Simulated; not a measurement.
Values are calculated unless marked as measured or tabulated.
All-electron atom: Ac VI in [Hg] 6p(1/2: 2, 3/2: 2).

Level of theory: Dirac Kohn-Sham, relativistic LDA (MacDonald-Vosko exchange, VWN5 correlation), spin-unpolarised, spherical densities, finite nucleus; Fermi nuclear charge, rms radius 5.6697 fm (a radial shooting solver on a logarithmic mesh with Libxc functionals).

Energy parts (Ry):
part                        energy
total                  -51391.4448
kinetic                 61533.2424
electron-nucleus      -131207.5353
Hartree                 19033.2500
exchange-correlation     -750.4019

Orbitals (lengths in bohr, moments of r in powers of bohr; r(90%) holds 90 % of the orbital's charge):
| orbital | occ. | eigenvalue (Ry) | r(90%) | small-component weight |
|---|---|---|---|---|
| 1s1/2 | 2 | -7789.931 | 0.0266 | 1.17e-01 |
| 2s1/2 | 2 | -1441.146 | 0.0942 | 2.74e-02 |
| 2p1/2 | 2 | -1390.095 | 0.0818 | 2.75e-02 |
| 2p3/2 | 4 | -1154.891 | 0.0948 | 2.36e-02 |
| 3s1/2 | 2 | -362.2847 | 0.229 | 9.37e-03 |
| 3p1/2 | 2 | -338.7503 | 0.221 | 9.33e-03 |
| 3p3/2 | 4 | -284.9774 | 0.245 | 8.17e-03 |
| 3d3/2 | 4 | -246.7181 | 0.220 | 8.08e-03 |
| 3d5/2 | 6 | -235.5488 | 0.226 | 7.78e-03 |
| 4s1/2 | 2 | -92.65075 | 0.486 | 3.35e-03 |
| 4p1/2 | 2 | -82.09031 | 0.490 | 3.26e-03 |
| 4p3/2 | 4 | -68.28516 | 0.540 | 2.81e-03 |
| 4d3/2 | 4 | -51.16090 | 0.551 | 2.61e-03 |
| 4d5/2 | 6 | -48.58522 | 0.567 | 2.50e-03 |
| 4f5/2 | 6 | -26.03381 | 0.586 | 2.16e-03 |
| 4f7/2 | 8 | -25.38186 | 0.595 | 2.11e-03 |
| 5s1/2 | 2 | -22.69143 | 1.01 | 1.04e-03 |
| 5p1/2 | 2 | -18.68782 | 1.07 | 9.50e-04 |
| 5p3/2 | 4 | -15.55733 | 1.18 | 8.01e-04 |
| 5d3/2 | 4 | -9.67759 | 1.37 | 6.18e-04 |
| 5d5/2 | 6 | -9.21859 | 1.41 | 5.86e-04 |
| 6s1/2 | 2 | -6.33335 | 2.19 | 2.63e-04 |
| 6p1/2 | 2 | -5.14288 | 2.42 | 2.19e-04 |
| 6p3/2 | 2 | -4.55327 | 2.65 | 1.85e-04 |

The highest occupied level is 6p3/2 at -61.950 eV. The density falls to 0.001 e/bohr^3 at r = 3.36 bohr. For comparison, the ionisation energy in NIST's Atomic Spectra Database is 67 eV (theoretical). In exact Kohn-Sham theory the highest level is minus the ionisation energy, but local and semilocal functionals leave it too shallow, through self-interaction and a potential that decays too fast; potentials with the right tail come closer.

Beside tabulated values, note that spin-unpolarised runs miss the spin-polarisation part of the exchange energy of open shells.

Run time: the run behind this needed 0.16 s of wall time on one thread (processor not recorded).
